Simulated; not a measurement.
Values are calculated unless marked as measured or tabulated.
The nobelium ion No4+, 98 electrons, occupied as [Rn] 5f12 (the NIST ground configuration). Code: a radial shooting solver on a logarithmic mesh with Libxc functionals. Model: scalar-relativistic Kohn-Sham, AM05, spin-polarised, spherical densities, finite nucleus; open shells are filled with parallel spins first (spin-orbit coupling, left out, can overturn this in heavy ions); Fermi nuclear charge, rms radius 5.9 fm (estimated from 0.836 A^(1/3) + 0.57 fm).

Local quantities along the radius. ELF = 1/(1 + alpha^2) is the electron localisation function; alpha = (tau - tau_W)/tau_unif compares the Pauli kinetic energy density with that of the uniform gas (summed over spins). tau is taken from the large components.

r (bohr),ELF,alpha
0.001044,1.000,0.01997
0.001415,0.999,0.02486
0.001918,0.999,0.03253
0.0026,0.998,0.04542
0.003495,0.995,0.06807
0.004737,0.987,0.1143
0.00642,0.955,0.2164
0.008701,0.827,0.4572
0.0117,0.531,0.9405
0.01585,0.337,1.402
0.02149,0.458,1.088
0.02912,0.701,0.6528
0.03915,0.728,0.6113
0.05306,0.465,1.073
0.07191,0.384,1.266
0.09746,0.666,0.7082
0.131,0.596,0.8238
0.1776,0.328,1.433
0.2407,0.658,0.7211
0.3262,0.613,0.7948
0.4385,0.294,1.550
0.5943,0.617,0.7872
0.8055,0.539,0.9252
1.092,0.466,1.071
1.468,0.543,0.9169
1.989,0.372,1.300
2.696,0.060,3.967
3.653,0.001,29.12
4.912,0.000,585.2

On this mesh the ELF has minima near r = 0.016, 0.062, 0.18, 0.44, 0.94 bohr, which separate the shells, and maxima near 0.034 (0.75), 0.11 (0.70), 0.28 (0.71), 0.69 (0.62), 1.5 (0.54).

Self-consistent cycle (total energy in hartree, residual of the potential): 1: -36476.35372, 3e+01; 2: -36515.79218, 2e+01; 3: -36522.46693, 2e+00; 4: -36521.29315, 2e+00; 5: -36521.82384, 4e-01; 6: -36521.85103, 7e-02; 7: -36521.85299, 3e-03; 8: -36521.85305, 4e-03; 9: -36521.85311, 4e-04; 10: -36521.85311, 1e-04; 11: -36521.85311, 5e-05; 12: -36521.85311, 5e-06; 13: -36521.85311, 4e-08; 14: -36521.85311, 2e-08.

Timing: the calculation behind this took 0.48 s on one thread (processor not recorded).
